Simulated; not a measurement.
Removal energies from the neptunium ion Np13+, [Hg], by Delta-SCF beside the eigenvalue of the level emptied. All-electron calculation, scalar-relativistic Kohn-Sham, PBEsol, spin-polarised, spherical densities, finite nucleus; Fermi nuclear charge, rms radius of each element as measured or else 0.836 A^(1/3) + 0.57 fm. Program: a radial shooting solver on a logarithmic mesh with Libxc functionals. Open shells are filled with parallel spins first.

[
 {"removed from": "6s", "final configuration": "[Xe] 4f14 5d10 6s1", "Delta-SCF (eV)": "237.86", "-eigenvalue (eV)": "229.56"},
 {"removed from": "5d", "final configuration": "[Xe] 4f14 5d9 6s2", "Delta-SCF (eV)": "318.06", "-eigenvalue (eV)": "305.48"},
 {"removed from": "5p", "final configuration": "[Kr] 4d10 4f14 5s2 5p5 5d10 6s2", "Delta-SCF (eV)": "435.40", "-eigenvalue (eV)": "421.67"},
 {"removed from": "5s", "final configuration": "[Kr] 4d10 4f14 5s1 5p6 5d10 6s2", "Delta-SCF (eV)": "546.55", "-eigenvalue (eV)": "531.67"}
]

Cost: 5 timed runs behind this took 0.29 to 0.31 s of wall time each (median 0.3 s), on one thread (processor not recorded).
